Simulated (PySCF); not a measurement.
Compound: C8H10O.
SMILES with atom numbers: `[CH3:1][CH2:2][O:3][c:4]1[cH:5][cH:6][cH:7][cH:8][cH:9]1`

Structure used (PBE0-D3(BJ)/def2-SVP), in Å, numbered top down from 1:
```xyz
19
C8H10O angstrom
C      3.0972   -0.0819    0.0886
C      1.7241    0.5344    0.1888
O      0.7722   -0.4823   -0.0146
C     -0.5400   -0.1740    0.0256
C     -1.4313   -1.2349   -0.1913
C     -2.8010   -1.0118   -0.1672
C     -3.3092    0.2680    0.0727
C     -2.4231    1.3184    0.2871
C     -1.0422    1.1104    0.2658
H      3.8722    0.6831    0.2409
H      3.2453   -0.5368   -0.9016
H      3.2258   -0.8660    0.8489
H      1.5755    1.0005    1.1813
H      1.5963    1.3311   -0.5685
H     -1.0155   -2.2270   -0.3771
H     -3.4832   -1.8484   -0.3380
H     -4.3871    0.4409    0.0915
H     -2.8041    2.3252    0.4762
H     -0.3704    1.9517    0.4374
```

Definitions: NICS(0) = −σiso at the ring centroid; NICS(1) = −σiso and NICS(1)zz = −σzz at ±1 Å along the ring normal z. Level: GIAO B3LYP/pcSseg-1 (PySCF, non-relativistic, gas phase) on the PBE0-D3(BJ)/def2-SVP geometry, one conformer.

Ring bond lengths (Å): C4–C5 1.403, C5–C6 1.388, C6–C7 1.398, C7–C8 1.391, C8–C9 1.397, C9–C4 1.400.

Problem. Give the NICS values of each ring in ppm.

Solution. 
```tsv
ring	type	NICS(0)	NICS(1), two faces	NICS(1)zz, two faces	rms pucker (Å)	centre to ring atoms, mean (Å)
C4–C5–C6–C7–C8–C9	6-membered carbocycle; formal bonds all aromatic	-9.4	-10.9 / -10.9	-27.0 / -27.0	0.00	1.40
```

Problem. What do they say, and how far can they be read as aromaticity?

Solution. 
- C4–C5–C6–C7–C8–C9: mean NICS(1)zz -27.0 ppm, shielded, aromatic by this magnetic criterion (flat ring, no four-coordinate atom).

Problem. How equal are the bonds by HOMA? HOMA takes Krygowski's 1993 parameters.

Solution. 
- C4–C5–C6–C7–C8–C9: HOMA 0.98 = 1 − EN − GEO, with mean bond length 1.396 Å, EN = α(Ropt − mean)² = 0.016 and GEO = α × variance = 0.007. The geometric and the magnetic index point the same way.

Problem. At the first NICS(1) probe listed for ring C4–C5–C6–C7–C8–C9, 1 Å off the ring, how large is the induced field along the normal in 1 T applied along it?

Solution. NICSzz × B0 = -27.0 ppm × 1 T = -27 μT, against the applied field.

Problem. List the ring angles.

Solution. 
- C4–C5–C6–C7–C8–C9: C4 119.5°, C5 120.2°, C6 120.6°, C7 119.1°, C8 121.0°, C9 119.6°; sum 720.0° against 720° for a flat convex ring.

Problem. How do the values depend on the level or the medium?

Solution. 
```
                               level  NICS(0), C4–C5–C6–C7–C8–C9  mean NICS(1)zz, C4–C5–C6–C7–C8–C9
                 B3LYP/pcSseg-1, gas                        -9.4                              -27.0
                  PBE0/pcSseg-1, gas                        -9.5                              -27.4
   PBE0/pcSseg-1, IEF-PCM chloroform                        -9.3                              -27.4
        PBE0/pcSseg-1, IEF-PCM water                        -9.2                              -27.4
   WP04/pcSseg-1, IEF-PCM chloroform                        -9.6                              -26.5
wB97X-D/pcSseg-1, IEF-PCM chloroform                        -9.3                              -27.5
```

The geometry is the same throughout; the continuum's cavity takes Bondi-type radii × 1.2.

Wall times with 19 atoms in the input: WP04/pcSseg-1 NMR shielding, 33 s; PBE0/pcSseg-1 NMR shielding (3 runs), 30 to 47 s each; B3LYP/pcSseg-1 NMR shielding, 36 s; wB97X-D/pcSseg-1 NMR shielding, 40 s. They ran on one thread (processor not recorded). This isn't a like-for-like benchmark.
